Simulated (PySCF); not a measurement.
Computed with PySCF with PBE-D3(BJ)/def2-TZVP // PBE-D3(BJ)/def2-SVP. Isolated molecules, 0 K electronic values unless said otherwise. 

Reference species: [W(Cl)5(CH3)] (neutral, multiplicity 1).

The HOMO is -7.08 eV and the dipole moment comes out as 1.49 D. The charge on the central atom (Mulliken) is 0.86 e and the LUMO is -5.47 eV.

Changed species: [W(CH3)6] (6 of 6 Cl replaced by CH3; the reference has 1 of 6 Cl replaced by CH3).

Q: Predict the effect on the HOMO, dipole moment, charge on the central atom (Mulliken) and LUMO.

A: the HOMO increases by 1.22 eV, to -5.86 eV; the dipole moment increases by 0.15 D, to 1.64 D; the charge on the central atom (Mulliken) falls by 0.02 e, to 0.84 e; the LUMO goes up by 2.58 eV, to -2.89 eV.
